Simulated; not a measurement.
Reactions of `[SiH3][SnH]([SiH3])[SiH3]`.

Isolated molecules relaxed with PBE0-D4/def2-TZVP; ΔE leaves out vibrations. CCSD(T)/CBS is the MP2 limit (def2-TZVPP, def2-QZVPP) plus CCSD(T) − MP2 in def2-TZVPP, frozen cores. This one scheme is used for every species, atoms too. For atomizations the MP2-based limit and the directly extrapolated one differ by several kJ/mol either way, and by 10 to 25 for some Ge, Se and Sn compounds, so smaller differences from it don't rank the levels. DFT in def2-TZVPP. Open shells (•) are unrestricted, without spin–orbit coupling. Spin–orbit coupling would lower the free atoms: a little for Si; strongly for Sn. def2 core potentials past Kr. For Sn outer-core shells are correlated without core-valence functions, so the limit isn't a true one: a few kJ/mol of doubt a bond, and 10 to 20 or more in all where bonds break to atoms. Scalar relativity is left out up to krypton. One conformer a species, not always the lowest.

| reaction | ωB97X-V (kcal/mol) | CCSD/CBS(def2) (kcal/mol) | PBE-D4 (kcal/mol) | HF/CBS(def2) (kcal/mol) |
| --- | --- | --- | --- | --- |
| `[SiH3][SnH]([SiH3])[SiH3]` → 10 H• + 3 Si• + Sn• | 926.5 | 913.8 | 897.8 | 696.8 |
| `[SiH3][SnH]([SiH3])[SiH3]` + `C=NCO` → `C=NCO[SiH3]` + `[SiH3][SnH2][SiH3]` | -13.7 | -13.0 | -9.0 | -18.8 |
| `[SiH3][SnH]([SiH3])[SiH3]` → `[SiH3][SnH2][SiH3]` + `[SiH2]` | 66.5 | 64.1 | 67.2 | 58.0 |
| `[SiH3][SnH]([SiH3])[SiH3]` + H₂ → `[SiH3][SnH2][SiH3]` + SiH₄ | 2.0 | 2.9 | 5.7 | -4.5 |
| `[SiH3][SnH]([SiH3])[SiH3]` + `[OH][Zn][O][SiH3]` → `[SiH3][O][Zn][O][SiH3]` + `[SiH3][SnH2][SiH3]` | -17.5 | -17.5 | -11.0 | -26.0 |

Question: Give the CCSD(T)/CBS values in the same order. (Best estimate.)

Answer: Computed: 921.4, -12.3, 65.4, 4.2, -16.4 kcal/mol.

Largest T1 diagnostic: 0.016, for `[OH][Zn][O][SiH3]`.

Wall-clock times of runs on species here (2 to 14 atoms): PBE-D4/def2-TZVPP single point (9 runs), 0.1 to 7.5 s each on 2 to 4 threads, plus one NVIDIA H100 GPU for one of the runs; PBE0-D4/def2-TZVP vibrational analysis (8 runs), 0.15 s to 5.6 min each on 2 to 4 threads, plus one NVIDIA H100 GPU for one of the runs. They ran on various AMD EPYC and Arm Neoverse processors (where recorded). Some hosts and some GPUs were shared with other jobs. The program was a development build.
